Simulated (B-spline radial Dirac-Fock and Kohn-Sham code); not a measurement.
# Run log: Ds

ΔSCF core binding energies without Breit or QED terms, calculated with an atomic code on a B-spline grid. Keys: rel is the Hamiltonian (dirac, or spin-free x2c and nr, where L3 and M5 stand for the whole 2p and 3d shells), method is hf or an exchange,correlation pair (spin-unpolarised, also for the hole states), nuc the nuclear model, radius_factor scales its radius, rmax is the box in bohr, h the logarithmic mesh step, order the B-spline order, points the quadrature points per cell, c_factor scales the speed of light, and damp, ndamp, maxit and tol steer the iteration. The run stops when the commutator error falls below 10·tol·max(1, Z/10), or the numerical noise floor, and the energy has settled to about 1e-8 Ha; the virial ratio is −V/T.

Input (task.json):

```json
{"items": [{"Z": 110, "q": 0, "cfg": [[1, 0, 2], [2, 0, 2], [2, 1, 6], [3, 0, 2], [3, 1, 6], [3, 2, 10], [4, 0, 2], [4, 1, 6], [4, 2, 10], [4, 3, 14], [5, 0, 2], [5, 1, 6], [5, 2, 10], [5, 3, 14], [6, 0, 2], [6, 1, 6], [6, 2, 9], [7, 0, 1]], "A": 282, "rrms": 6.0522, "do": "settings", "holes": ["K", "L3", "M5"],
  "settings": [{"rel": "dirac", "method": "lda,vwn", "nuc": "fermi", "radius_factor": 1.0, "rmax": 45.0, "h": 0.3, "order": 8, "points": 10, "c_factor": 1.0, "maxit": 60, "damp": 0.5, "ndamp": 3, "tol": 1e-08}]}]}
```

Command: `python xray2_run.py task.json out`

Ground-state iterations:

```
iter   energy (Ha)        error
   1   -45033.33478322  6.98e+00
   2   -45032.31806088  6.61e-01
   3   -45039.05592339  2.03e-01
   4   -45040.26616814  9.83e-02
   5   -45040.23267396  7.85e-02
   6   -45040.30286980  3.21e-02
   7   -45040.32917898  1.25e-02
   8   -45040.33437911  2.02e-04
   9   -45040.33437912  1.13e-04
  10   -45040.33437956  3.68e-06
  11   -45040.33437956  5.63e-07
```

The ground state converged in 11 iterations, with total energy -45040.33438 Ha, virial ratio 1.71530 and highest orbital energy -5.13 eV. ΔSCF binding energies: K (1s) 183134.5 eV, L3 (2p3/2) 26122.2 eV, M5 (3d5/2) 5849.5 eV.
